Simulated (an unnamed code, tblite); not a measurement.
Forces on Mo(SeMe2)(CO)5 (C7H6MoO5Se) at its r2SCAN-D4/def2-SVP geometry. Charge 0, multiplicity 1.

In the def2 sets Mo takes a core potential; there is no spin–orbit coupling. The xTB rows come from tblite. Single mean-field runs in def2-TZVP are fitted with def2-universal-jkfit.

GFN2-xTB (tblite), largest force 1.59 eV/Å:

```xyz
20
positions Å, forces eV/Å
Mo   -0.384   -0.283   -1.202   -0.124   -0.292   -0.499
Se    0.033    1.311    0.903    0.090   -0.384    0.003
C     1.890    0.990    1.416    0.152    0.059   -0.027
C    -0.772    0.370    2.415   -0.143   -0.009    0.083
H     2.072   -0.090    1.505   -0.079    0.280   -0.009
H     2.098    1.503    2.365   -0.054   -0.149   -0.243
H     2.519    1.409    0.620   -0.121   -0.092    0.217
H    -0.418   -0.669    2.439   -0.062    0.285   -0.015
H    -0.516    0.895    3.345   -0.058   -0.150   -0.241
H    -1.859    0.390    2.262    0.253   -0.005    0.076
C    -0.698   -1.453   -2.777   -0.104   -0.553   -0.635
O    -0.877   -2.135   -3.692    0.230    0.933    1.214
C    -1.140    1.312   -2.242   -0.114    0.245   -0.152
O    -1.570    2.191   -2.847    0.593   -1.224    0.826
C     0.369   -1.851   -0.141    0.062   -0.087    0.113
O     0.798   -2.730    0.474   -0.542    1.101   -0.785
C    -2.258   -0.715   -0.511   -0.207   -0.032    0.122
O    -3.316   -0.969   -0.129    1.416    0.329   -0.530
C     1.487    0.147   -1.902    0.230    0.068   -0.040
O     2.542    0.379   -2.304   -1.420   -0.323    0.522
```

PBE-D4/def2-TZVP (unnamed code), largest force 0.43 eV/Å:

```
Mo -0.011 0.007 -0.019
Se -0.058 0.096 -0.098
C 0.255 -0.035 0.066
C -0.119 -0.122 0.204
H -0.024 0.097 -0.007
H -0.030 -0.034 -0.065
H -0.043 -0.030 0.055
H -0.026 0.097 -0.006
H -0.008 -0.029 -0.074
H 0.076 -0.003 0.010
C 0.060 0.235 0.301
O -0.063 -0.249 -0.320
C 0.154 -0.340 0.206
O -0.149 0.318 -0.206
C -0.163 0.315 -0.243
O 0.151 -0.305 0.216
C 0.385 0.080 -0.149
O -0.366 -0.085 0.132
C -0.384 -0.097 0.136
O 0.363 0.084 -0.140
```

PBE0-D4/def2-TZVP (unnamed code), largest force 1.39 eV/Å:

```
Mo -0.015 -0.007 -0.036
Se 0.130 -0.227 0.203
C 0.151 0.000 0.016
C -0.093 -0.057 0.105
H -0.075 0.336 -0.025
H -0.082 -0.150 -0.281
H -0.179 -0.120 0.231
H -0.096 0.331 -0.017
H -0.063 -0.146 -0.288
H 0.312 -0.005 0.047
C -0.163 -0.646 -0.860
O 0.195 0.745 1.006
C -0.480 0.940 -0.694
O 0.525 -1.056 0.742
C 0.444 -0.943 0.621
O -0.508 1.050 -0.728
C -1.132 -0.299 0.383
O 1.269 0.310 -0.455
C 1.126 0.220 -0.455
O -1.266 -0.273 0.485
```

Wall time of the runs with 20 atoms in the input: PBE-D4/def2-TZVP single point in the unnamed code, 6.5 s on one NVIDIA H100 GPU, with 2 threads; PBE0-D4/def2-TZVP single point in the unnamed code, 8 s on one NVIDIA H100 GPU, with 2 threads. They ran on 2 threads of AMD EPYC 7R13, plus one NVIDIA H100 GPU. Each time covers all that its run computed. The hosts and some GPUs were shared with other jobs. The unnamed code was a development build.
